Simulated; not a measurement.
Reactions of C₄H₆F₄, SMILES `CC(F)(CF)C(F)F`.

Calculated with an electronic-structure code (gas phase, PBE0-D4/def2-TZVP geometries, no zero-point term in ΔE). CCSD(T)/CBS adds triple-zeta CCSD(T) − MP2 to the extrapolated MP2 energy (def2 sets, frozen cores). This one scheme is used for every species. DFT in def2-TZVPP. Each species was taken in one conformer, which may not be the lowest. Close contacts that the SMILES don't draw, and that count in the energies: H···B 1.34 Å in `BB[SiH2]O`.

| reaction | ωB97M-V (eV) |
| --- | --- |
| `CC(F)(CF)C(F)F` + `BB[SiH2]O` → `BB(CF)[SiH2]O` + `CC(F)C(F)F` | -0.05 |
| `CC(F)(CF)C(F)F` → `C[C@H](F)[C@H](F)C(F)F` | 0.08 |
| `CC(F)(CF)C(F)F` → `CC(F)C(F)(F)CF` | -0.04 |
| `CC(F)(CF)C(F)F` → `FCC(F)CC(F)F` | 0.07 |
| `CC(F)(CF)C(F)F` + HCl → `FCCl` + `CC(F)C(F)F` | 0.39 |
| `CC(F)(CF)C(F)F` + H₂ → `CC(F)CF` + `FCF` | -0.31 |
| `CC(F)(CF)C(F)F` + `FCCCF` → `FCC(CF)C(F)F` + `CC(F)CF` | 0.08 |
| `CC(F)(CF)C(F)F` + `CC(O)F` → `CC(F)OC(F)F` + `CC(F)CF` | 0.08 |
| `CC(F)(CF)C(F)F` + H₂ → `CC(F)C(F)F` + `CF` | -0.37 |
| `CC(F)(CF)C(F)F` → `FCCC(F)(F)CF` | 0.10 |

(1) Give the CCSD(T)/CBS values in the same order. (An estimate is asked.)

Largest T1 diagnostic: 0.013, for `BB(CF)[SiH2]O`.

## Answers

(1) The program gave: -0.03, 0.09, -0.03, 0.05, 0.40, -0.34, 0.08, 0.11, -0.39, 0.10 eV.

Wall times of runs on species here: PBE0-D4/def2-TZVP vibrational analysis (15 runs), 0.15 s to 4 min each. They ran on 2 to 4 threads of various AMD EPYC, Arm Neoverse and Intel Xeon processors (where recorded), plus one NVIDIA H100 GPU for 5 of the runs. Some shared hosts and GPUs; development build.
